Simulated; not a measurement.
The input (input.yaml):

```yaml
crystal:
  periodic: [false, false, false]
  atoms:
    - { symbol: Ga, position_ang: [0.051861, 0.149472, 0.541326] }
    - { symbol: H, position_ang: [-0.498331, 1.443, 1.285395] }
    - { symbol: C, position_ang: [1.673833, 0.056925, -0.564364] }
    - { symbol: H, position_ang: [1.942165, -1.012809, -0.686841] }
    - { symbol: H, position_ang: [1.473381, 0.474794, -1.573036] }
    - { symbol: H, position_ang: [2.531043, 0.592031, -0.10861] }
    - { symbol: Cl, position_ang: [-1.710514, -0.782758, -0.411993] }
    - { symbol: "N", position_ang: [0.205956, -0.402977, 2.369742] }
    - { symbol: H, position_ang: [-0.605748, -0.690596, 2.94059] }
    - { symbol: H, position_ang: [0.817954, 0.172817, 2.991991] }
magnetization:
  spin_polarized: true
  initial_magnetization: 1
basis:
  gaussian: { orbitals: def2-SVP }
hamiltonian:
  xc: pbe
  dispersion: d4
relax:
  f_tol: 0.03
  max_steps: 50
```

Run as:

```bash
$ dft run input.yaml --threads 4 --pin off --max-ram 5120MiB --backend cpu --events-out ev --progress --plain --runs-dir out
```

Hardware: 4 threads of Arm Neoverse V2 (shared host).

Problem. Roughly how long does this run take, and how much memory?

Solution. 37 s, with a peak of 0.27 GiB, for 21 ionic steps.
